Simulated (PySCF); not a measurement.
C6H6, SMILES C#CC(=C)C=C. Atoms are numbered in the order given.

```xyz
12

C     -1.0668    -2.0573     0.0000
C     -0.2915    -1.1239     0.0000
C      0.6050    -0.0016     0.0000
C      1.9441    -0.1928     0.0000
C      0.0287     1.3548     0.0000
C     -1.2797     1.6424     0.0000
H     -1.7430    -2.8911     0.0000
H      2.3768    -1.1945     0.0000
H      2.6263     0.6611     0.0000
H      0.7648     2.1658     0.0000
H     -1.6294     2.6773     0.0000
H     -2.0348     0.8517     0.0000
```

The structure is a stationary point at B3LYP-D3(BJ)/def2-SVP. The values are those of a single conformer.

The numbers are results of PySCF with PBE/def2-TZVP, not measurements.

ESP charges are fitted to the potential on shells at 1.4 to 2.0 van der Waals radii. Atomic charges (e):

| atom | ESP fit | IAO | Mulliken | meta-Löwdin | Löwdin |
|---|---|---|---|---|---|
| C1 | -0.48 | -0.23 | -0.13 | -0.21 | -0.08 |
| C2 | 0.09 | -0.02 | 0.03 | -0.03 | -0.06 |
| C3 | 0.21 | 0.00 | 0.03 | 0.02 | -0.19 |
| C4 | -0.52 | -0.30 | -0.29 | -0.24 | -0.13 |
| C5 | -0.10 | -0.14 | -0.16 | -0.10 | -0.16 |
| C6 | -0.45 | -0.31 | -0.25 | -0.25 | -0.18 |
| H7 | 0.31 | 0.20 | 0.16 | 0.18 | 0.13 |
| H8 | 0.21 | 0.17 | 0.13 | 0.14 | 0.13 |
| H9 | 0.20 | 0.15 | 0.12 | 0.13 | 0.13 |
| H10 | 0.14 | 0.15 | 0.10 | 0.12 | 0.15 |
| H11 | 0.19 | 0.16 | 0.12 | 0.13 | 0.13 |
| H12 | 0.20 | 0.16 | 0.13 | 0.13 | 0.13 |

Computed Mayer and Wiberg (Löwdin basis) orders of the bonds:
```csv
bond,Mayer,Wiberg
C1–C2,2.61,2.88
C2–C3,1.20,1.25
C3–C4,1.71,1.88
C3–C5,1.08,1.21
C5–C6,1.89,2.10
C1–H7,1.00,0.92
C4–H8,0.96,0.89
C4–H9,0.94,0.88
C5–H10,0.94,0.81
C6–H11,0.95,0.89
C6–H12,0.93,0.88
```
